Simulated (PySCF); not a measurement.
A mixed set of molecules. Theory: PySCF 2.14.0, density-fitted response routines, TDDFT CAM-B3LYP/def2-SVPD, vertical, gas phase, core orbitals frozen in the response. Geometries: GFN2-xTB; one conformer of each isolated species. Triplets are in the Tamm–Dancoff approximation. 'Strongest' means the level of largest summed f among the lowest 8 singlets; it needn't be the same kind of state in each. Ions are computed without counter-ions or solvent.

Question: Rank by computed HOMO energy, highest first.
A. `p1cc(C)[nH]c1`
B. `F[Si@@H](O[SiH3])C(F)(F)F`
C. `CC(C)(C)CC#P`
D. `C=C(Cl)c1cncn1[SiH3]`
E. `C#CCC[Si@H](C)O`
F. `C(/C=C\[Si@H](CN=C)Cl)#N`
G. `c1c[o+]ccc1`
H. `C[C@@H]1OC=C[Si@H]1C`

Answer: A (-7.32 eV), D (-7.71 eV), H (-7.85 eV), C (-8.61 eV), F (-8.93 eV), E (-9.23 eV), B (-10.70 eV), G (-15.27 eV).

| SMILES | HOMO (eV) | LUMO (eV) | first f ≥ 0.01 (nm) | f (S1) | strongest (eV) | S1 mainly |
| --- | --- | --- | --- | --- | --- | --- |
| Cc1cpc[nH]1 | -7.32 | 1.00 | 226 | 0.082 | 6.68 | H→L (92%) |
| C=C(Cl)c1cncn1[SiH3] | -7.71 | -0.17 | 254 | 0.308 | 4.87 | H→L (97%) |
| C[C@@H]1OC=C[Si@H]1C | -7.85 | 1.23 | 203 | 0.173 | 6.11 | H→L (60%) |
| CC(C)(C)CC#P | -8.61 | 0.13 | 174 | 0.000 | 7.26 | H-1→L (33%) |
| C=NC[Si@H](Cl)/C=C\C#N | -8.93 | -1.23 | 210 | 0.002 | 7.08 | H→L+1 (56%) |
| C#CCC[Si@H](C)O | -9.23 | 1.04 | 167 | 0.000 | 7.45 | H-1→L+1 (30%) |
| F[Si@@H](O[SiH3])C(F)(F)F | -10.70 | 0.41 | 149 | 0.005 | 9.36 | H→L (82%) |
| c1cc[o+]cc1 | -15.27 | -6.93 | 234 | 0.143 | 7.62 | H→L (94%) |

H and L stand for HOMO and LUMO.

Time and hardware: 8 timed runs behind this (TDDFT CAM-B3LYP/def2-SVPD; inputs of 11 to 18 atoms) needed 15 s to 2.2 min of wall time each (median 57 s), on one thread of various Arm Neoverse and Intel Xeon processors (where recorded). Some hosts were shared with other jobs, which can slow a run.
